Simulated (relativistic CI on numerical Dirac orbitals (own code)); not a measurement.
Energy levels of Ac⁴⁹⁺

These numbers are calculated, not measured: Dirac-Coulomb-Breit CI, separate exchange-only KLI orbitals for each configuration, a model potential for QED, unscaled Slater integrals (own radial code, finite nucleus).

Configuration list (outside the closed core [Ar] 3d10): 4s²4p⁶4d⁴, 4s²4p⁶4d³4f, 4s²4p⁵4d⁵, 4s4p⁶4d⁵, 4s4p⁶4d⁴4f, 4s²4p⁶4d³5s, 4s²4p⁶4d³5d, 4s²4p⁶4d³5g, 4p⁶4d⁶, 4p⁵4d⁷, 4s²4p⁶4d²5s², 4s²4p⁶4d4f5s², 4s4p⁶4d²4f5s², 4s²4p⁶4d5s²5d. Double excitations out of closed p, d and f shells are left out; levels of such configurations are missing from the list, as are those of other unlisted configurations, and high levels can miss mixing partners.

The lowest level is 4s²4p⁶4d⁴ ³P0, with 61 % of that term; Hund's rules for 4s²4p⁶4d⁴ give ⁵D with J = 0, of which the calculation keeps J, while another term leads.

```csv
No.,Configuration,Term,J,E (cm⁻¹),%,Next component (%),jj configuration (%)
1,4s²4p⁶4d⁴,³P,0,0,61,24 ⁵D,4d3/2^4 (99)
2,4s²4p⁶4d⁴,⁵D,1,353447,55,45 ³P,4d3/2^3 4d5/2 (99)
3,4s²4p⁶4d⁴,³F,4,408905,28,25 ¹G,4d3/2^3 4d5/2 (99)
4,4s²4p⁶4d⁴,⁵D,2,421357,29,19 ³D,4d3/2^3 4d5/2 (97)
5,4s²4p⁶4d⁴,³F,3,434659,31,20 ³G,4d3/2^3 4d5/2 (98)
6,4s²4p⁶4d⁴,⁵D,0,744601,67,23 ¹S,4d3/2^2 4d5/2^2 (99)
7,4s²4p⁶4d⁴,⁵D,2,745320,57,13 ³P,4d3/2^2 4d5/2^2 (98)
8,4s²4p⁶4d⁴,³H,4,760907,40,33 ⁵D,4d3/2^2 4d5/2^2 (99)
9,4s²4p⁶4d⁴,⁵D,3,766649,48,29 ³G,4d3/2^2 4d5/2^2 (97)
10,4s²4p⁶4d⁴,³H,5,786217,66,34 ³G,4d3/2^2 4d5/2^2 (100)
11,4s²4p⁶4d⁴,¹I,6,801865,55,45 ³H,4d3/2^2 4d5/2^2 (100)
12,4s²4p⁶4d⁴,³D,1,805002,44,39 ³P,4d3/2^2 4d5/2^2 (98)
13,4s²4p⁶4d⁴,³F,3,817854,45,21 ³D,4d3/2^2 4d5/2^2 (99)
14,4s²4p⁶4d⁴,³G,4,823894,52,40 ¹G,4d3/2^2 4d5/2^2 (99)
15,4s²4p⁶4d⁴,³F,2,829703,34,29 ³P,4d3/2^2 4d5/2^2 (99)
16,4s²4p⁶4d⁴,³F,2,883944,53,28 ³P,4d3/2^2 4d5/2^2 (99)
17,4s²4p⁶4d⁴,³F,4,905649,65,30 ¹G,4d3/2^2 4d5/2^2 (99)
18,4s²4p⁶4d⁴,¹D,2,959886,48,26 ³P,4d3/2^2 4d5/2^2 (97)
19,4s²4p⁶4d⁴,¹S,0,1032347,51,48 ³P,4d3/2^2 4d5/2^2 (93)
20,4s²4p⁶4d⁴,⁵D,4,1153056,41,24 ³H,4d3/2 4d5/2^3 (98)
21,4s²4p⁶4d⁴,³F,3,1157305,40,34 ⁵D,4d3/2 4d5/2^3 (99)
22,4s²4p⁶4d⁴,³D,1,1178522,46,30 ³P,4d3/2 4d5/2^3 (99)
23,4s²4p⁶4d⁴,³G,5,1187966,66,34 ³H,4d3/2 4d5/2^3 (100)
24,4s²4p⁶4d⁴,³H,6,1192616,55,45 ¹I,4d3/2 4d5/2^3 (100)
25,4s²4p⁶4d⁴,³F,2,1220524,45,37 ³P,4d3/2 4d5/2^3 (98)
26,4s²4p⁶4d⁴,³D,3,1229380,37,30 ¹F,4d3/2 4d5/2^3 (99)
27,4s²4p⁶4d⁴,¹S,0,1258420,70,25 ³P,4d3/2 4d5/2^3 (91)
28,4s²4p⁶4d⁴,³P,1,1290981,87,10 ³D,4d3/2 4d5/2^3 (99)
29,4s²4p⁶4d⁴,³F,3,1292624,63,33 ¹F,4d3/2 4d5/2^3 (100)
30,4s²4p⁶4d⁴,¹G,4,1297258,63,24 ³F,4d3/2 4d5/2^3 (99)
31,4s²4p⁶4d⁴,¹D,2,1310290,56,26 ³P,4d3/2 4d5/2^3 (95)
32,4s²4p⁶4d⁴,³F,4,1589023,46,21 ¹G,4d5/2^4 (99)
33,4s²4p⁶4d⁴,¹D,2,1629261,30,25 ³D,4d5/2^4 (97)
34,4s²4p⁶4d⁴,³P,0,1734184,57,40 ¹S,4d5/2^4 (96)
35,4s²4p⁵4d⁵,⁵D°,4,2122277,29,27 ³F°,4p3/2^3 4d5/2 (94)
36,4s²4p⁵4d⁵,³P°,2,2152358,24,18 ³D°,4p3/2^3 4d5/2 (96)
37,4s²4p⁵4d⁵,³D°,3,2203701,29,20 ⁵P°,4p3/2^3 4d5/2 (95)
38,4s²4p⁵4d⁵,³D°,1,2250738,28,13 ³P°,4p3/2^3 4d5/2 (69)
39,4s²4p⁶4d³4f,³H°,4,2429721,38,30 ⁵I°,4d3/2^3 4f5/2 (94)
40,4s²4p⁵4d⁵,⁷P°,4,2452312,37,16 ⁵D°,4p3/2^3 4d3/2^3 4d5/2^2 (90)
41,4s²4p⁶4d³4f,³F°,2,2452583,35,17 ³D°,4d3/2^3 4f5/2 (93)
42,4s²4p⁵4d⁵,⁵P°,2,2487674,15,10 ³F°,4p3/2^3 4d3/2^3 4d5/2^2 (75)
43,4s²4p⁵4d⁵,⁵P°,3,2489885,21,18 ³F°,4p3/2^3 4d3/2^3 4d5/2^2 (93)
44,4s²4p⁵4d⁵,⁵F°,5,2497304,33,29 ⁵G°,4p3/2^3 4d3/2^3 4d5/2^2 (97)
45,4s²4p⁶4d³4f,³G°,3,2498576,34,23 ⁵H°,4d3/2^3 4f5/2 (86)
46,4s²4p⁵4d⁵,³H°,6,2505448,37,33 ⁵G°,4p3/2^3 4d3/2^3 4d5/2^2 (97)
47,4s²4p⁵4d⁵,⁵D°,3,2508943,25,18 ⁵F°,4p3/2^3 4d3/2^3 4d5/2^2 (83)
48,4s²4p⁵4d⁵,⁵P°,1,2513175,34,29 ³P°,4p3/2^3 4d3/2^3 4d5/2^2 (96)
49,4s²4p⁵4d⁵,³F°,4,2521003,39,13 ⁵G°,4p3/2^3 4d3/2^3 4d5/2^2 (89)
50,4s²4p⁵4d⁵,³P°,2,2521571,24,14 ³F°,4p3/2^3 4d3/2^3 4d5/2^2 (86)
51,4s²4p⁵4d⁵,³I°,7,2535103,45,34 ⁵H°,4p3/2^3 4d3/2^3 4d5/2^2 (98)
52,4s²4p⁵4d⁵,³G°,5,2536760,24,13 ³H°,4p3/2^3 4d3/2^3 4d5/2^2 (63)
53,4s²4p⁵4d⁵,³F°,4,2543495,22,14 ⁵F°,4p3/2^3 4d3/2^3 4d5/2^2 (86)
54,4s²4p⁵4d⁵,³F°,3,2566351,29,18 ³D°,4p3/2^3 4d3/2^3 4d5/2^2 (88)
55,4s²4p⁵4d⁵,³H°,6,2585946,44,20 ¹I°,4p3/2^3 4d3/2^3 4d5/2^2 (98)
56,4s²4p⁵4d⁵,³G°,4,2586522,25,24 ³F°,4p3/2^3 4d3/2^3 4d5/2^2 (97)
57,4s²4p⁵4d⁵,³G°,5,2587492,31,29 ³H°,4p3/2^3 4d3/2^3 4d5/2^2 (93)
58,4s²4p⁵4d⁵,³D°,2,2597888,23,19 ³F°,4p3/2^3 4d3/2^3 4d5/2^2 (93)
59,4s²4p⁵4d⁵,⁵D°,0,2601606,39,35 ³P°,4p3/2^3 4d3/2^3 4d5/2^2 (72)
60,4s²4p⁵4d⁵,³D°,1,2606397,34,18 ³P°,4p3/2^3 4d3/2^3 4d5/2^2 (87)
61,4s²4p⁵4d⁵,³F°,2,2623291,27,16 ¹D°,4p3/2^3 4d3/2^3 4d5/2^2 (87)
62,4s²4p⁵4d⁵,⁵D°,3,2624021,16,10 ³G°,4p3/2^3 4d3/2^3 4d5/2^2 (69)
63,4s²4p⁵4d⁵,³D°,1,2634244,17,17 ⁵F°,4p3/2^3 4d3/2^3 4d5/2^2 (72)
64,4s²4p⁵4d⁵,³D°,2,2645640,15,15 ⁵F°,4p3/2^3 4d3/2^3 4d5/2^2 (41)
65,4s²4p⁵4d⁵,³F°,4,2646852,21,12 ³G°,4p3/2^3 4d3/2^3 4d5/2^2 (51)
66,4s²4p⁵4d⁵,³G°,5,2651202,18,17 4s²4p⁶4d³4f ³H°,4d3/2^3 4f7/2 (46)
67,4s²4p⁵4d⁵,³D°,2,2664983,27,11 ³P°,4p3/2^3 4d3/2^3 4d5/2^2 (71)
68,4s²4p⁵4d⁵,³G°,3,2671643,13,11 4s²4p⁶4d³4f ³F°,4p3/2^3 4d3/2^3 4d5/2^2 (43)
69,4s²4p⁵4d⁵,³G°,4,2674000,18,15 ³F°,4p3/2^3 4d3/2^3 4d5/2^2 (66)
70,4s²4p⁵4d⁵,³G°,5,2675520,32,18 ¹H°,4p3/2^3 4d3/2^3 4d5/2^2 (82)
```

Energies count from the lowest computed level; ° marks odd parity. Filled j subshells are mostly left out of the jj labels.

The mean weight of the leading LS term, summed over parents, in these 70 levels is 39 %, and that of the leading jj configuration (from the same eigenvectors) 90 %, so jj coupling describes them better and the LS labels are nominal.

At this charge energies of transitions that change n are usually good to better than 1 %, and those within a shell (Δn = 0) to a few per cent.

LS names give the leading component of a level, which can be under half, so a name can repeat, a term be missing and a line seem to break the LS rules.

Timing: the run behind this took 2.3 s of wall time on one thread of Arm Neoverse N1. The host was shared with other jobs.
